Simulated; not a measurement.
Species: CH₂B₂O with one electron removed (charge 1, multiplicity 2), formula CH₂B₂O.

How many basis functions does frozen-core CCSD(T)/cc-pVTZ // r2SCAN-D4/def2-TZVP use, how many core orbitals are frozen, and how many electrons are correlated?

148 basis functions and 4 frozen orbitals, which leaves 17 correlated electrons. Core time is of the order of minutes.
